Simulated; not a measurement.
Reactions of GaH7OSi2 (`O[SiH]([SiH3])[GaH2]`).

Computed with an electronic-structure code on PBE0-D4/def2-TZVP structures; ΔE is electronic, products minus reactants. CBS: MP2 limit from def2 TZ/QZ plus the TZ coupled-cluster correction, frozen cores. This one scheme is used for every species, atoms too. Functionals use def2-TZVPP. Open shells (•) are unrestricted, without spin–orbit coupling. Spin–orbit coupling would lower the free atoms: a little for O, Si; clearly for Ga. Bonds to Ga, Ge, Se are less sure, by a few kJ/mol each and by 10 to 20 or more in all where they break to atoms, as the def2 sets lack core-valence functions. Scalar relativity is left out up to krypton. Each species was taken in one conformer, which may not be the lowest.

| reaction | MP2/CBS(def2) (kJ/mol) | B2PLYP (kJ/mol) | r2SCAN-D4 (kJ/mol) | HF/CBS(def2) (kJ/mol) | CCSD(T)/CBS(def2) (kJ/mol) |
| --- | --- | --- | --- | --- | --- |
| `O[SiH]([SiH3])[GaH2]` + H₂Se → `O[SiH]([SiH3])[SeH]` + `[GaH3]` | -69 | -59 | -59 | -66 | -59 |
| `O[SiH]([SiH3])[GaH2]` + `C[CH](C)[GeH3]` → `O[SiH]([SiH3])[GeH3]` + `C[CH](C)[GaH2]` | 2 | 4 | 4 | 6 | 4 |
| `O[SiH]([SiH3])[GaH2]` + `[SiH3]N[SiH3]` → `[SiH3][N]([SiH3])[GaH2]` + `O[SiH2][SiH3]` | -63 | -52 | -47 | -53 | -56 |
| `O[SiH]([SiH3])[GaH2]` + `[OH][AlH2]` → `O[SiH]([SiH3])[O][AlH2]` + `[GaH3]` | -117 | -119 | -111 | -150 | -113 |
| `O[SiH]([SiH3])[GaH2]` + CH₃OH → `CO[SiH](O)[GaH2]` + SiH₄ | -116 | -115 | -103 | -130 | -109 |
| `O[SiH]([SiH3])[GaH2]` → Ga• + 7 H• + O• + 2 Si• | 3186 | 3122 | 3183 | 2346 | 3194 |
| `O[SiH]([SiH3])[GaH2]` + PH₃ → `O[SiH]([SiH3])P` + `[GaH3]` | -15 | -10 | -12 | -15 | -10 |
| `O[SiH]([SiH3])[GaH2]` → `[SiH3][GaH2]` + `O[SiH]` | 187 | 164 | 194 | 154 | 175 |
| `O[SiH]([SiH3])[GaH2]` + `C=N` → `C=N[SiH](O)[GaH2]` + SiH₄ | -55 | -52 | -42 | -65 | -46 |
| `O[SiH]([SiH3])[GaH2]` + `BO` → `BO[SiH](O)[SiH3]` + `[GaH3]` | -91 | -90 | -83 | -117 | -86 |

Largest T1 diagnostic: 0.016, for `O[SiH]`.

Wall-clock times of runs on species here (3 to 14 atoms): PBE0-D4/def2-TZVPP single point (23 runs), 0.3 to 10 s each on 2 to 4 threads, plus one NVIDIA H100 GPU for one of the runs; PBE0-D4/def2-TZVP vibrational analysis (19 runs), 4.5 s to 12 min each on 2 to 4 threads, plus one NVIDIA H100 GPU for 2 of the runs. They ran on various AMD EPYC, Arm Neoverse and Intel Xeon processors (where recorded). Some hosts and some GPUs were shared, so the times are rough. The program was a development build.
